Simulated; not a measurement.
Program: an electronic-structure code.

The input (input.yaml):

```yaml
crystal:
  periodic: [false, false, false]
  atoms:
    - { symbol: Ti, position_ang: [0.165126, 0.265206, -0.151071] }
    - { symbol: Cl, position_ang: [0.04253, 0.52709, 2.092081] }
    - { symbol: "N", position_ang: [1.907343, -0.127616, -0.728811] }
    - { symbol: H, position_ang: [2.503029, -0.811986, -0.245672] }
    - { symbol: H, position_ang: [2.452122, 0.369012, -1.440697] }
    - { symbol: "N", position_ang: [-0.37289, 1.806097, -1.078782] }
    - { symbol: H, position_ang: [-1.100884, 1.877136, -1.796353] }
    - { symbol: H, position_ang: [-0.060499, 2.745797, -0.80235] }
    - { symbol: "N", position_ang: [-0.934206, -1.135362, -0.741245] }
    - { symbol: H, position_ang: [-1.87975, -1.262689, -0.357019] }
    - { symbol: H, position_ang: [-0.66879, -1.953373, -1.298075] }
    - { symbol: H, position_ang: [-3.107687, -1.335405, 2.127809] }
    - { symbol: H, position_ang: [-2.432645, -0.963906, 2.169285] }
basis:
  gaussian: { orbitals: def2-SVP }
hamiltonian:
  xc: pbe
neb:
  order_check: false
  images: 5
  f_tol: 0.05
  max_iterations: 8
  final_atoms:
    - { symbol: Ti, position_ang: [-0.02260109, 0.60025118, -0.14030718] }
    - { symbol: Cl, position_ang: [-0.23760686, 1.46510259, 1.9254705] }
    - { symbol: "N", position_ang: [1.61085723, -0.29436757, -0.36862376] }
    - { symbol: H, position_ang: [2.31237827, -0.13375658, -1.09799034] }
    - { symbol: H, position_ang: [1.98711539, -0.92921412, 0.34714886] }
    - { symbol: "N", position_ang: [-0.10347221, 1.91835388, -1.47448284] }
    - { symbol: H, position_ang: [-0.72197452, 1.93563852, -2.29134822] }
    - { symbol: H, position_ang: [0.37922126, 2.82113992, -1.38156721] }
    - { symbol: "N", position_ang: [-1.37553553, -0.65313598, -0.52958736] }
    - { symbol: H, position_ang: [-2.36441844, -0.48554785, -0.30404801] }
    - { symbol: H, position_ang: [-1.25521741, -1.61389059, -0.86526778] }
    - { symbol: H, position_ang: [-1.73998978, -2.05858792, 1.69839193] }
    - { symbol: H, position_ang: [-1.95595732, -2.57198448, 2.23131141] }
  initial_path: idpp
  optimiser: bfgs
```

Launched with:

```bash
$ dft run input.yaml --threads 4 --pin off --max-ram 5120MiB --backend cpu --events-out ev --progress --plain --runs-dir out
```

**Question.** What happens when this is run?

**Answer.** The input was rejected before any iteration.

```
Error: YAML parse error: error: line 41 column 14: unknown variant `bfgs`, expected one of quadratic_models, fire, lbfgs
  --> <input>:41:14
   |
39 |     - { symbol: H, position_ang: [-1.95595732, -2.57198448, 2.23131141] }
40 |   initial_path: idpp
41 |   optimiser: bfgs
   |              ^ unknown variant `bfgs`, expected one of quadratic_models, fire, lbfgs
```

Run time: the PBE/def2-SVP path search behind this (13 atoms in its input) lasted 0.02 s of wall time on 4 threads of Intel Xeon Platinum 8488C (Sapphire Rapids). The host was shared, so the time is rough. The program was a development build.
